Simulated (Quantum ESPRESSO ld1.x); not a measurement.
Species: the protactinium ion Pa2+. Configuration: [Rn] 5f2 6d1 (the NIST ground configuration). Calculated with ld1.x of Quantum ESPRESSO 7.5: Dirac Kohn-Sham, exchange-only B88, spin-unpolarised, spherical densities, point nucleus; open shells fill j = l - 1/2 first.

Normalised radial functions P(r) = r R(r) (large component), r in bohr:

r           5f7/2    7p3/2    7d3/2
0.003529   0.0000   0.0042   0.0001
0.004208   0.0000   0.0056   0.0002
0.004977   0.0000   0.0074   0.0003
0.005888   0.0000   0.0098   0.0005
0.006965   0.0000   0.0128   0.0007
0.008239   0.0000   0.0165   0.0010
0.009746   0.0001   0.0210   0.0015
0.01153    0.0001   0.0264   0.0022
0.01364    0.0003   0.0327   0.0033
0.01626    0.0005   0.0399   0.0049
0.01924    0.0009   0.0469   0.0071
0.02276    0.0017   0.0534   0.0102
0.02692    0.0030   0.0581   0.0143
0.03185    0.0053   0.0596   0.0198
0.03767    0.0091   0.0560   0.0266
0.04456    0.0154   0.0457   0.0347
0.05271    0.0255   0.0276   0.0436
0.06286    0.0420   0.0006   0.0524
0.07436    0.0656  -0.0298   0.0585
0.08796    0.0990  -0.0590   0.0597
0.1041     0.1437  -0.0787   0.0534
0.1231     0.1994  -0.0798   0.0372
0.1456     0.2626  -0.0564   0.0110
0.1722     0.3254  -0.0096  -0.0223
0.2038     0.3750   0.0490  -0.0557
0.243      0.3951   0.1001  -0.0800
0.2874     0.3668   0.1150  -0.0824
0.34       0.2803   0.0820  -0.0585
0.4022     0.1342   0.0062  -0.0106
0.4758    -0.0604  -0.0862   0.0497
0.5628    -0.2804  -0.1558   0.1037
0.6657    -0.4949  -0.1666   0.1316
0.7875    -0.6716  -0.1038   0.1197
0.9391    -0.7901   0.0229   0.0626
1.111     -0.8306   0.1582  -0.0225
1.314     -0.8066   0.2565  -0.1172
1.554     -0.7330   0.2787  -0.1983
1.839     -0.6278   0.2089  -0.2455
2.175     -0.5085   0.0589  -0.2446
2.573     -0.3898  -0.1367  -0.1898
3.044     -0.2820  -0.3311  -0.0842
3.63      -0.1871  -0.4820   0.0661
4.294     -0.1166  -0.5411   0.2219
5.079     -0.0658  -0.5084   0.3558
6.008     -0.0329  -0.4047   0.4343
7.107     -0.0141  -0.2713   0.4368
8.408     -0.0050  -0.1506   0.3679
9.946     -0.0014  -0.0676   0.2578
11.77     -0.0003  -0.0236   0.1464
14.03     0.0000  -0.0056   0.0617
16.6      0.0000  -0.0010   0.0213
19.63     0.0000  -0.0001   0.0054
23.22     0.0000  0.0000   0.0010

5f7/2 (empty): eigenvalue -13.238 eV, 1 radial node at r = 0.453 bohr, <r> = 1.60 bohr, 90 % of the charge inside 2.63 bohr. 7p3/2 (empty): eigenvalue -9.208 eV, 5 radial nodes at r = 0.0631, 0.177, 0.407, 0.913, 2.29 bohr, <r> = 4.81 bohr, 90 % of the charge inside 6.85 bohr. 7d3/2 (empty): eigenvalue -5.364 eV, 4 radial nodes at r = 0.154, 0.415, 1.07, 3.37 bohr, <r> = 7.00 bohr, 90 % of the charge inside 9.98 bohr.

Timing: the calculation behind this needed 1.1 s (wall time) on one thread (processor not recorded).
